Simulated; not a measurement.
Tuning the range parameter of LC-ωPBE so that −HOMO meets the ionisation energy; basis def2-SVP. System: Cu(amdMe)(CNtBu) (C9H18CuN3). The state is a singlet with charge 0. Geometry: PBE-D4/def2-SVP. The ionised state is a doublet.

Geometry of the singlet:

```xyz
31

Cu    0.6426   -0.3090    0.4966
N     1.1557   -1.3537    2.1785
C     0.6884   -2.1009    3.3112
C     2.4520   -1.1321    1.9327
C     3.5700   -1.6464    2.8113
N     2.6593   -0.4278    0.8140
C     3.9685   -0.0864    0.3357
H     1.0804   -3.1484    3.3574
H    -0.4169   -2.1810    3.2724
H     0.9340   -1.6313    4.2986
H     3.9119   -2.6424    2.4564
H     3.2426   -1.7647    3.8618
H     4.4473   -0.9714    2.7877
H     3.8818    0.4663   -0.6217
H     4.6229   -0.9717    0.1327
H     4.5474    0.5768    1.0292
C    -0.6793    0.3057   -0.5421
N    -1.5578    0.7178   -1.2295
C    -2.6175    1.2216   -2.0529
C    -2.1594    2.5581   -2.6715
C    -2.9027    0.1823   -3.1560
C    -3.8638    1.4309   -1.1688
H    -1.2522    2.4129   -3.2900
H    -2.9626    2.9699   -3.3138
H    -1.9282    3.2971   -1.8796
H    -3.7198    0.5459   -3.8097
H    -3.2093   -0.7853   -2.7131
H    -2.0020    0.0133   -3.7778
H    -3.6524    2.1569   -0.3596
H    -4.1816    0.4756   -0.7073
H    -4.6992    1.8215   -1.7829
```

| ω (1/bohr) | HOMO (eV) | LUMO (eV) | vertical IE (eV) | HOMO + IE (eV) |
| --- | --- | --- | --- | --- |
| 0.1 | -4.85 | 0.33 | 6.10 | 1.25 |
| 0.2 | -5.87 | 1.29 | 6.16 | 0.28 |
| 0.3 | -6.54 | 1.89 | 6.21 | -0.33 |

(1) Estimate the row for 0.15 bohr⁻¹.

(2) Where does the tuning condition hold?

## Answers

(1) 
```csv
ω (1/bohr),HOMO (eV),LUMO (eV),vertical IE (eV),HOMO + IE (eV)
0.15,-5.42,0.87,6.13,0.71
```

(2) Near ω = 0.25 bohr⁻¹, by linear interpolation.

Timing: 8 timed runs behind this (inputs of 31 atoms) took 3.5 to 7 s of wall time each (median 5.8 s), on one NVIDIA H100 GPU, with 2 threads of AMD EPYC 7R13. Launch command: `dft run in.yaml --threads 2 --pin off --events-out ev --progress --plain --max-ram 32768MiB --backend cuda --devices 0, --max-vram 18GiB`. The hosts and some GPUs were shared, so the times are rough. The program was a development build.
